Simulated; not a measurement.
Molecule: 3-fluorocyclobutan-1-one, C$_{4}$H$_{5}$FO, charge 0, multiplicity 1. 
Structure (B3LYP-D3(BJ)/def2-TZVP minimum search):
```xyz
11

O      1.4156     1.8265     0.0167
C      0.6833     0.8831     0.0023
C      0.8879    -0.6179    -0.2294
C     -0.6449    -0.7395    -0.3775
F     -1.2229    -1.6932     0.4459
C     -0.8365     0.7155     0.1046
H      1.2403    -1.1215     0.6738
H      1.5163    -0.9040    -1.0716
H     -0.9887    -0.9296    -1.3933
H     -1.4467     1.3872    -0.4977
H     -1.1774     0.7480     1.1421
```

Basis-set convergence of Hartree-Fock and CCSD correlation energies (hartree) with the program. Correlated levels leave the core frozen unless marked. Spin-orbit coupling is left out. No relativistic terms.

```
basis    functions       E(HF)  E(corr, CCSD)
-------  ---------  ----------  -------------
cc-pVDZ        109  -328.67041       -0.93816
cc-pVTZ        250           ?              ?
```

Problem. Some entries are withheld; supply them.

Solution. 
- cc-pVTZ, E(HF): -328.76902
- cc-pVTZ, E(corr, CCSD): -1.15251
